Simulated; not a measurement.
The same hydrolysis along the group B, Al, Ga, In.

Computed with an electronic-structure code on PBE0-D4/def2-TZVP structures; ΔE is electronic, products minus reactants. CCSD(T)/CBS is the MP2 limit (def2-TZVPP, def2-QZVPP) plus CCSD(T) − MP2 in def2-TZVPP, frozen cores. This one scheme is used for every species. DFT in def2-TZVPP. Elements past krypton have def2 core potentials. For Ga, In outer-core shells are correlated without core-valence functions, which leaves a few kJ/mol of doubt a bond. Scalar relativity is left out up to krypton. Close contacts that the SMILES don't draw, and that count in the energies: Al···F 1.96 Å in `F[CH](F)[AlH2]`.

```tsv
reaction	ωB97X-V (kJ/mol)	CCSD(T)/CBS(def2) (kJ/mol)
`BC(F)F` + H₂O → `BO` + difluoromethane	-164	-163
`F[CH](F)[AlH2]` + H₂O → `[OH][AlH2]` + difluoromethane	-173	-171
`F[CH](F)[GaH2]` + H₂O → `[OH][GaH2]` + difluoromethane	-112	-110
`F[CH](F)[InH2]` + H₂O → `[OH][InH2]` + difluoromethane	-89	-91
```

Largest T1 diagnostic: 0.017, for `[OH][InH2]`.

Wall-clock times of runs on species here: PBE0-D4/def2-TZVP vibrational analysis (10 runs), 0.8 to 99 s each. They ran on 2 threads of various AMD EPYC and Arm Neoverse processors (where recorded). Some shared hosts; development build.
